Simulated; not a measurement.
Reactions of `C[O][SnH]([Cl])[Cl]`.

Gas-phase electronic energies from the program, PBE0-D4/def2-TZVP geometries. CBS: MP2 limit from def2 TZ/QZ plus the TZ coupled-cluster correction, frozen cores. This one scheme is used for every species, atoms too. Functionals use def2-TZVPP. No spin–orbit coupling; open shells (•) take unrestricted orbitals. Spin–orbit coupling would lower the free atoms: a little for C, Cl, O; strongly for Sn. def2 core potentials past Kr. For Sn outer-core shells are correlated without core-valence functions, so the limit isn't a true one: a few kJ/mol of doubt a bond, and 10 to 20 or more in all where bonds break to atoms. Each species was taken in one conformer, which may not be the lowest.

| reaction | r2SCAN-D4 (kJ/mol) | B2PLYP (kJ/mol) |
| --- | --- | --- |
| `C[O][SnH]([Cl])[Cl]` → C• + 2 Cl• + 4 H• + O• + Sn• | 2921 | 2856 |
| `C[O][SnH]([Cl])[Cl]` + H₂O → `C[O][SnH]([OH])[Cl]` + HCl | 68 | 65 |
| `C[O][SnH]([Cl])[Cl]` + `O[SiH3]` → `C[O][SnH]([Cl])[O][SiH3]` + HCl | 50 | 49 |
| `C[O][SnH]([Cl])[Cl]` + H–F → `[F][SnH]([Cl])[Cl]` + CH₃OH | -28 | -28 |
| `C[O][SnH]([Cl])[Cl]` + CH₃SH → `C[S][SnH]([Cl])[Cl]` + CH₃OH | -40 | -36 |
| `C[O][SnH]([Cl])[Cl]` → `[Cl][Sn][Cl]` + CH₃OH | -14 | -33 |
| `C[O][SnH]([Cl])[Cl]` → `[Cl][SnH2][Cl]` + `C=O` | 139 | 123 |
| `C[O][SnH]([Cl])[Cl]` → `[CH2]` (triplet) + `[OH][SnH]([Cl])[Cl]` | 359 | 373 |
| `C[O][SnH]([Cl])[Cl]` + H₂O → `[OH][SnH]([Cl])[Cl]` + CH₃OH | 0 | -1 |
| `C[O][SnH]([Cl])[Cl]` + CH₃NH₂ → `C[NH][SnH]([Cl])[O]C` + HCl | 97 | 95 |

Give the CCSD(T)/CBS values in the same order. (Best estimate.)

The program gave: 2937, 68, 43, -17, -40, -9, 139, 381, 6, 88 kJ/mol.

Largest T1 diagnostic: 0.015, for `C=O`.

Wall times of runs on species here (2 to 14 atoms): PBE0-D4/def2-TZVPP single point (18 runs), 0.15 to 10 s each on 2 to 4 threads, plus one NVIDIA H100 GPU for 2 of the runs; PBE0-D4/def2-TZVP vibrational analysis (13 runs), 0.8 s to 3.1 min each on 2 to 4 threads. They ran on various AMD EPYC, Arm Neoverse and Intel Xeon processors (where recorded). Some hosts and some GPUs were shared with other jobs. The program was a development build.
